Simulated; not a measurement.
A rate constant, worked out

An elementary step of BNH$_{3}$ClO, closed shell (BNH₃ClO ([NH2][B]([OH])[Cl]) → BClO + NH₃ (still joined by a long B–N bond); B–N, O–H broken or loosened, N–H formed or tightened). The start structure is the reactant molecule, and the electronic barrier above it is 2.120 eV by CCSD(T) at an estimated basis limit (MP2 extrapolated from triple and quadruple zeta, plus CCSD(T) − MP2 in triple zeta). Program: an electronic-structure code. Basis: def2-TZVPP and def2-QZVPP. Cores are frozen in the correlated methods. Extrapolation: Hartree–Fock as exp(−7.88 √X), correlation as X^−2.97. Harmonic wavenumbers at PBE0-D4/def2-TZVP, in cm⁻¹:

Start: 326, 369, 382, 429, 525, 599, 646, 900, 985, 1277, 1443, 1632, 3639, 3741, 3898.

Saddle: 1573i, 308, 330, 438, 488, 805, 873, 948, 990, 1412, 1562, 1579, 2051, 3531, 3625.

Question: Work out the transition-state-theory rate constant at 400 K from these numbers alone (harmonic vibrations; rotation, path degeneracy and anharmonicity left out), and the Wigner tunnelling factor. Use 1 cm⁻¹ = 1.2398 × 10⁻⁴ eV and k_B = 8.617 × 10⁻⁵ eV/K.

Answer: Zero-point energies, half the sums: start 20791/2 cm⁻¹ = 1.2889 eV; saddle, real modes only, 18940/2 cm⁻¹ = 1.1741 eV.
Barrier with zero-point energy: 2.120 + 1.1741 − 1.2889 = 2.0052 eV.
k_BT = 0.03447 eV, so the barrier is 58.17 k_BT.
Vibrational partition functions from the zero-point level, ln q = −Σ ln(1 − exp(−hν/k_BT)): start 1.689, saddle 1.364.
k = (k_BT/h) exp(ln q‡ − ln q) exp(−E0/k_BT), with log₁₀(k_BT/h in s⁻¹) = 12.92: log₁₀ k = 12.92 + (-0.325 − 58.17)/2.3026 = -12.48, so k ≈ 3 × 10^(-13) s⁻¹.
Wigner factor: 1 + (hν‡/k_BT)²/24 = 1 + (5.66)²/24 = 2.33, too large for this simple formula to be trusted. A change of 1 kcal/mol (0.043 eV) in the barrier would change k by a factor of 3.5 at this temperature.

The T1 diagnostic stays at or below 0.014.

Labels in which every atom is bracketed show which atoms are joined, not bond orders.

For scale, one of the runs: CCSD(T)/def2-TZVPP, 177 basis functions, launched by `dft run in.yaml --threads 2 --pin off --events-out ev --progress --plain --max-ram 4352MiB`. Time: 42 s of wall clock on 2 CPU threads; the host was shared. Peak host memory: 1.7 GiB.
